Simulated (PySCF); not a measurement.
Here is a job for PySCF.
```python
from pyscf import gto, scf

mol = gto.Mole()
mol.atom = '''
    Se   -0.00260000    0.66900000    0.00000000
    H    -1.03130000   -0.33780000    0.00000000
    H     1.03390000   -0.33120000   -0.00000000
'''
mol.basis = '6-311g**'
mol.charge = 1
mol.spin = 3
mol.verbose = 3
mol.build()

mf = scf.UHF(mol)
mf.kernel()
```

What <S^2> does HF/6-311G** in PySCF give?

3.761

Give the nuclear repulsion energy at the level HF/6-311G**.

25.2470 Eh

What is the computed HOMO energy (HF/6-311G**)?

-13.17 eV

What Mulliken (on the basis functions themselves) charges in atom order does HF/6-311G** give?

Se1 0.83, H2 0.10, H3 0.07

Give the total energy at the level HF/6-311G**.

-2400.3660 Eh

These values belong to the state on which the SCF converged, which isn't shown to be the lowest.
